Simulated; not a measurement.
Species: C$_{3}$H$_{13}$NSi$_{2}$, net charge 0, singlet state. SMILES: [SiH](C)(C)N[SiH2]C
Coordinates optimised at B3LYP-D3(BJ)/def2-TZVP:
```xyz
19

C      2.3203     1.4413     0.1864
Si     1.7905    -0.1980    -0.5454
N      0.3762    -0.8581     0.2036
Si    -1.2961    -0.4894    -0.0763
C     -2.2584    -0.7216     1.5125
C     -1.4240     1.2670    -0.7102
H      1.5400     2.1945     0.0605
H      2.5262     1.3439     1.2543
H      3.2253     1.8097    -0.3033
H      2.8841    -1.1885    -0.3796
H      1.5408     0.0033    -1.9959
H      0.5507    -1.6439     0.8145
H     -1.8867    -1.3939    -1.1024
H     -3.3228    -0.5334     1.3532
H     -2.1594    -1.7423     1.8900
H     -1.9036    -0.0395     2.2882
H     -1.0845     1.9839     0.0403
H     -2.4613     1.5034    -0.9579
H     -0.8301     1.4134    -1.6148
```

Cost and difference of B3LYP with the program in habitual basis sets for the atomisation energy (kcal/mol). Set-up: valence correlation only; non-relativistic; LANL2DZ with its own core potentials from Na on; 6-31G* and kin with 6d, 5d where marked; atomisation electronic, to ground-state atoms; 6-311+G** with 5d, 6d on Na to Ar; no spin-orbit coupling; open shells spin-unrestricted; dispersion terms only where a functional's name holds one. CBS marks a two-point X^-3 extrapolation of the correlation energy; Hartree-Fock from the larger set. The bracket is a focal-point correction in the basis named. Ab initio and DFT rows: single points at B3LYP-D3(BJ) geometries. Costs are core time of energy and forces over that of the cheapest set, on one shared machine, to one figure and rough; under a factor of 2 they don't order.

Coupled cluster is a level with limits of its own, used here on species with T1 under 0.025 (0.045 for open shells) and stable references: RI-MP2/CBS(aug-cc-pV(T+d)Z,aug-cc-pV(Q+d)Z)+[CCSD(T)-MP2]/aug-cc-pV(T+d)Z.

Value to compare with: 1660.6 kcal/mol.

```tsv
level	relative cost	atomisation energy (kcal/mol)	difference
B3LYP/STO-3G	1×	2021.6	361.0
B3LYP/LANL2DZ	2×	1592.5	-68.1
B3LYP/3-21G	2×	1597.7	-62.9
B3LYP/6-31G	2×	1562.0	-98.6
B3LYP/6-31G*	2×	1627.3	-33.3
B3LYP/6-31G**	3×	1640.8	-19.8
B3LYP/def2-SVP	3×	1635.7	-24.9
B3LYP/cc-pVDZ	3×	1599.5	-61.1
B3LYP/6-31+G*	4×	1621.4	-39.2
B3LYP/6-311+G**	6×	1626.4	-34.2
```

The dearest set gives -34.2 kcal/mol. A small set can land close by cancelling terms.
